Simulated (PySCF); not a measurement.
## Vertical ionisation of several complexes

Computed with PySCF 2.14.0, PBE0, def2-SVP on the ligands and scalar-relativistic core potentials on the metal (def2; Stuttgart 1997 for actinides; CRENBL for Ra), no spin-orbit coupling, vacuum. One electron is taken off at the relaxed geometry; the lower of the one or two spin states computed is given. Charges are Mulliken's.

| compound | state | point group | M–first ligand (Å) | ionisation energy (eV) | −ε(HOMO) (eV) | state after | change of charge on M (e) | spin on M after (e) |
| --- | --- | --- | --- | --- | --- | --- | --- | --- |
| [CeCl2]2+ | singlet | C2v | 2.329 | 23.03 | 20.67 | doublet | 0.25 | 0.04 |
| [ThH2]2+ | singlet | C2v | 1.930 | 22.31 | 19.67 | doublet | 0.59 | 0.32 |
| [Ra(H2O)5]2+ | singlet | C2 | 2.792 | 18.67 | 16.92 | doublet | 0.09 | -0.03 |
| [Ce(OH)2]2+ | singlet | C2v | 1.896 | 24.19 | 21.62 | doublet | 0.33 | -0.10 |

Task: What follows for compound [Hf(NH2)2]2+, state singlet, point group C2v, M–first ligand (Å) 1.913?

Result: ionisation energy (eV): 21.60, −ε(HOMO) (eV): 19.32, state after: doublet, change of charge on M (e): 0.34, spin on M after (e): -0.14.

One start shape was tried for each compound. Distances are means of the shortest metal–ligand contacts. Open shells may have lower solutions than those found. Unstable modes were found for [CeCl2]2+. Where the spin on M lies well between 0 and 1 the hole is shared, which such functionals overdo.

Time and hardware: 15 timed runs behind this (inputs of 3 to 16 atoms) took 1.1 s to 2.4 min of wall time each (median 16 s), on 2 to 4 threads of various AMD EPYC, Arm Neoverse and Intel Xeon processors. The hosts were shared, so the times are rough.
